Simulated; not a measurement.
La+, configuration [Xe] 5d2 (the NIST ground configuration). Calculated with a radial shooting solver on a logarithmic mesh with Libxc functionals: scalar-relativistic Kohn-Sham, B86b exchange with PBE correlation, spin-polarised, spherical densities, finite nucleus; open shells are filled with parallel spins first (spin-orbit coupling, left out, can overturn this in heavy ions); Fermi nuclear charge, rms radius 4.855 fm.

Normalised radial functions P(r) = r R(r), r in bohr:

r         4d down    5d up
0.002872   0.0001   0.0000
0.003862   0.0002   0.0001
0.005192   0.0005   0.0001
0.006981   0.0011   0.0003
0.009386   0.0024   0.0006
0.01262    0.0053   0.0014
0.01697    0.0115   0.0030
0.02281    0.0247   0.0064
0.03067    0.0512   0.0132
0.04123    0.1014   0.0261
0.05543    0.1893   0.0487
0.07453    0.3257   0.0836
0.1002     0.5027   0.1285
0.1347     0.6665   0.1689
0.1811     0.7018   0.1742
0.2435     0.4678   0.1075
0.3274    -0.0815  -0.0398
0.4402    -0.7655  -0.2083
0.5918    -1.2214  -0.2791
0.7957    -1.1900  -0.1583
1.07      -0.7884   0.1230
1.438     -0.3572   0.4284
1.934     -0.1049   0.6140
2.6       -0.0181   0.6171
3.495     -0.0016   0.4769
4.699     -0.0001   0.2835
6.318     0.0000   0.1232
8.495     0.0000   0.0349

4d down: eigenvalue -107.45 eV, 1 radial node at r = 0.316 bohr, <r> = 0.767 bohr, 90 % of the charge inside 1.15 bohr. 5d up: eigenvalue -7.637 eV, 2 radial nodes at r = 0.306, 0.952 bohr, <r> = 2.87 bohr, 90 % of the charge inside 4.45 bohr.

The calculation behind this needed 0.34 s of wall time on one thread of Arm Neoverse N1. The host was shared with other jobs, which can slow a run.
